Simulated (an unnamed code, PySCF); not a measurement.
C2H7BO3 (SMILES CCOB(O)O), singlet, geometry from GFN2-xTB, with bond 13-8 at 1.8 times its length. Base run: CASSCF(2,3)/STO-3G (PySCF).

Input for PySCF:
```python
from pyscf import gto, scf, mcscf
import numpy

mol = gto.Mole()
mol.atom = '''
    B     0.003580    0.940789   -0.036275
    O     0.352239    2.070749   -0.714206
    H    -0.231186    2.822124   -0.617471
    O    -1.117430    0.847132    0.752054
    H    -1.653638    1.634640    0.826918
    O     0.841894   -0.107552   -0.165884
    C     0.599711   -1.356552    0.455207
    C    -0.379422   -2.204843   -0.347973
    H     1.574118   -1.851513    0.514334
    H     0.210330   -1.199044    1.467060
    H    -0.011847   -2.336187   -1.362309
    H    -0.495054   -3.178680    0.120207
    H    -2.119231   -1.313318   -0.417292
'''
mol.basis = 'sto-3g'
mol.charge = 0
mol.spin = 0
mol.verbose = 4
mol.build()

mf = scf.RHF(mol)
mf.kernel()
mc = mcscf.CASSCF(mf, 3, 2)
mc.fix_spin_(ss=0.0)
mc.kernel()
occ = numpy.linalg.eigvalsh(mc.fcisolver.make_rdm1(mc.ci, mc.ncas, mc.nelecas))[::-1]
ss = mc.fcisolver.spin_square(mc.ci, mc.ncas, mc.nelecas)[0]
print('natural occupations', occ.round(4), ' <S^2>', round(ss, 4))
```

Programs used: unnamed code, PySCF; a row that names a program was run with it.

Variants of this job, named by their change:

```
change                                                ΔE vs base (mEh)  natural occupations  <S^2> of the state
----------------------------------------------------  ----------------  -------------------  ------------------
base                                                             0.000       1.72 0.28 0.00                0.00
solver = newton                                                  0.000       1.72 0.28 0.00                0.00
active space = 2 electrons, 2 orbitals                           0.045            1.72 0.28                0.00
active space = 10 electrons, 9 orbitals                            [?]                  [?]                0.00
active space = 2 electrons, 4 orbitals                          -0.041  1.72 0.28 0.00 0.00                0.00
code = unnamed; correction = SC-NEVPT2, all electrons               [?]                    -                   -
active space = 10 electrons, 8 orbitals                            [?]                  [?]                0.00
code = unnamed                                                    0.024                    -                   -
active space = 4 electrons, 3 orbitals                          -0.179       2.00 1.72 0.28                0.00
start = MP2 natural orbitals                                     0.045       1.72 0.28 0.00                0.00
fix_spin_ = off                                                  0.000       1.72 0.28 0.00                0.00
```

Task: Some entries are withheld; supply them.

Result: 
- active space = 10 electrons, 9 orbitals, ΔE vs base (mEh): -53.401
- active space = 10 electrons, 9 orbitals, natural occupations: 1.99 1.99 1.98 1.98 1.72 0.28 0.02 0.02 0.02
- code = unnamed; correction = SC-NEVPT2, all electrons, ΔE vs base (mEh): -240.2
- active space = 10 electrons, 8 orbitals, ΔE vs base (mEh): -32.626
- active space = 10 electrons, 8 orbitals, natural occupations: 2.00 2.00 1.98 1.98 1.72 0.28 0.02 0.02

Active orbitals are taken around the Fermi level unless the row says otherwise; CASSCF can end in different local minima, and two programs can end on different orbitals. State-averaged rows give the lowest state.

The unnamed code warned in this series: the state or the total is in doubt.
